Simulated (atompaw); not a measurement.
# Building the PAW (atompaw) potential for Br (Z = 35) (PBEsol, scalar-relativistic).

Input for atompaw 4.2.0.5:

```
Br 35
GGA-PBESOL scalarrelativistic loggrid 1500 logderivrange -7 5 301
4 4 3 0 0 0
4 1 5
0 0 0
c
c
c
v
c
c
v
v
2
1.70 1.30 1.40 1.00
y
-0.75
n
y
1.6
n
y
-0.05
n
custom polynom vanderbiltortho besselshape
bessel
1.70
1.10
1.70
1.70
1.05
1.05
PWSCFOUT
UPFDX 0.0125d0 UPFXMIN -7.d0 UPFZMESH 35.d0
END
```

Command:

```bash
atompaw < Br.input > Br.log
```

Resulting log (summary file):

```
[... start of the log left out ...]
   Valence                  :     -447.36051100411942

 PAW parameters:
       lmax =            2
         rc =    1.7042378751647311
        irc =         1046
   rc_shape =    1.3103232389171118
    rc_vloc =    1.4022887205950398
    rc_core =    1.0074444215676432
   Vloc: truncated form - Vps(r)=A.sin(qr)/r for r<rc
   Projector type: polynomial pseudization + Vanderbilt ortho.
   Bessel compensation charge shape zeroed at   1.3103E+00

 Number of basis functions     6
 No.   n  nodes  l      Energy         Cp coeff         Occ
  1    4    3    0   -0.1479812E+01  0.4688777E+00  0.2000000E+01
  2  999    4    0   -0.7500000E+00 -0.4881506E+00  0.0000000E+00
  3    4    2    1   -0.5773508E+00  0.2693503E+03  0.5000000E+01
  4  999    3    1    0.1600000E+01  0.3063953E+02  0.0000000E+00
  5    3    0    2   -0.4903282E+01 -0.5537637E+00  0.1000000E+02
  6  999    1    2   -0.5000000E-01 -0.1381938E+02  0.0000000E+00

 Eigenvalues of overlap operator (in the basis of projectors):
    1       -1.35548522E-03
    2        3.87842860E-01
    3        1.55609273E+00
    4        3.45483737E+00
    5        1.71979309E+02
    6        2.38807565E+02

The overlap operator has at least one negative eigenvalue!
It might be not positive definite...
Program is stopping.
This probably means that your projectors are too similar
or that your PAW basis is incomplete.
Advice: try to change your input parameters (f.i. : reference energies).
```

The run stopped because the overlap operator built from these waves and projectors is not positive definite.

The run took about 3.5 s on one core of a shared server CPU.
